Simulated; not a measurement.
Reactions of `[CH3][AlH][CH2]N[SiH3]`.

Isolated molecules relaxed with PBE0-D4/def2-TZVP; ΔE leaves out vibrations. CBS: MP2 limit from def2 TZ/QZ plus the TZ coupled-cluster correction, frozen cores. This one scheme is used for every species, atoms too. For atomizations the MP2-based limit and the directly extrapolated one differ by several kJ/mol either way, and by 10 to 25 for some Ge, Se and Sn compounds, so smaller differences from it don't rank the levels. Double bonds are as drawn, so ΔE can hold a change between cis and trans. No spin–orbit coupling; open shells (•) take unrestricted orbitals. Spin–orbit coupling would lower the free atoms: a little for Al, C, Si. Bonds to Ge, Se are less sure, by a few kJ/mol each and by 10 to 20 or more in all where they break to atoms, as the def2 sets lack core-valence functions. Scalar relativity is left out up to krypton. One conformer a species, not always the lowest.

```csv
reaction,CCSD/CBS(def2) (eV)
`[CH3][AlH][CH2]N[SiH3]` → `C[SiH](N)[CH2][AlH2]`,-1.11
`[CH3][AlH][CH2]N[SiH3]` + H₂O → `OCN[SiH3]` + `[CH3][AlH2]`,0.56
`[CH3][AlH][CH2]N[SiH3]` → Al• + 2 C• + 10 H• + N• + Si•,51.80
`[CH3][AlH][CH2]N[SiH3]` + `O[BH][GeH3]` → `[CH3][AlH][BH]O` + `[SiH3]N[CH2][GeH3]`,0.52
`[CH3][AlH][CH2]N[SiH3]` → `[CH3][AlH][NH]C[SiH3]`,-0.50
`[CH3][AlH][CH2]N[SiH3]` → `[CH3][AlH][NH][SiH2]C`,-2.13
`[CH3][AlH][CH2]N[SiH3]` → `C[SiH2][N](C)[AlH2]`,-1.17
`[CH3][AlH][CH2]N[SiH3]` + `C/C=N/C(=O)O` → `[OH][AlH][CH2]N[SiH3]` + `C/C=N/C(C)=O`,-1.20
`[CH3][AlH][CH2]N[SiH3]` → `C[NH][Al]([CH3])[SiH3]`,-0.72
`[CH3][AlH][CH2]N[SiH3]` + `C[SeH]` → `[CH3][AlH][Se]C` + `CN[SiH3]`,-1.38
```

Task: Give the CCSD(T)/CBS values in the same order. (An estimate is asked.)

Result: the program gave: -1.10, 0.60, 52.40, 0.54, -0.49, -2.11, -1.17, -1.18, -0.72, -1.36 eV.

Largest T1 diagnostic: 0.018, for Al•.

Wall-clock times of runs on species here (3 to 15 atoms): PBE0-D4/def2-TZVP relaxation (18 runs), 0.8 s to 4.4 min each; PBE0-D4/def2-TZVP vibrational analysis (15 runs), 0.8 s to 9 min each. They ran on 2 to 4 threads of various Arm Neoverse and Intel Xeon processors (where recorded). Some hosts were shared with other jobs. The program was a development build.
